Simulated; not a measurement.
Species: Db+. Configuration: [Rn] 5f14 6d2 7s2. Calculated with a radial shooting solver on a logarithmic mesh with Libxc functionals: Dirac Kohn-Sham, LDA (Slater exchange, Perdew-Wang correlation), spin-unpolarised, spherical densities, finite nucleus; open shells fill j = l - 1/2 first; Fermi nuclear charge, rms radius 5.96 fm (estimated from 0.836 A^(1/3) + 0.57 fm).

Normalised radial functions P(r) = r R(r) (large component), r in bohr:

```
   r/bohr * 5f5/2, o 5f7/2 (the largest magnitude, 1.16, reaches the edge; | marks zero, & curves that meet)
0.0009044                             &
 0.001245                             &
 0.001715                             &
 0.002362                             &
 0.003253                             &
 0.004479                             &
 0.006169                             &
 0.008495                             &
   0.0117                             &
  0.01611                             &
  0.02219                             &
  0.03055                             &
  0.04208                             |&
  0.05794                             | &
  0.08044                             |    &
   0.1108                             |        o*
   0.1525                             |            o*
   0.2101                             |             &
   0.2893                             |     *o
   0.3984                    *o       |
   0.5487      *o                     |
   0.7556  &                          |
    1.041        &                    |
    1.433                o*           |
    1.973                       o*    |
    2.718                           & |
    3.742                             &
    5.154                             &
    7.097                             &
    9.774                             &
```

5f5/2: eigenvalue -33.322 eV, 1 radial node at r = 0.335 bohr, <r> = 0.889 bohr, 90 % of the charge inside 1.38 bohr. 5f7/2: eigenvalue -29.980 eV, 1 radial node at r = 0.341 bohr, <r> = 0.915 bohr, 90 % of the charge inside 1.43 bohr.

Run time: the calculation behind this took 0.32 s (wall time) on one thread (processor not recorded).
